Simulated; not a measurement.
Bh, configuration [Rn] 5f14 6d5 7s1.5 7p0.5 (fractional occupations, a model configuration). All-electron calculation, scalar-relativistic Kohn-Sham, r2SCAN, spin-polarised, spherical densities, finite nucleus; open shells are filled with parallel spins first (spin-orbit coupling, left out, can overturn this in heavy ions); meta-GGA in the generalised Kohn-Sham scheme; Fermi nuclear charge, rms radius 5.97 fm (estimated from 0.836 A^(1/3) + 0.57 fm). Program: a radial shooting solver on a logarithmic mesh with Libxc functionals.

X-ray form factor f0, the Fourier transform of the density (f0(0) = 107):

sin(theta)/lambda (1/angstrom),f0 (electrons)
0.05,105.451
0.1,101.620
0.15,96.784
0.2,91.702
0.25,86.705
0.3,81.914
0.4,73.133
0.5,65.556
0.6,59.166
0.8,49.305
1,42.213
1.25,35.757
1.5,30.780
2,22.931

The calculation behind this took 0.47 s (wall time) on one thread (processor not recorded).
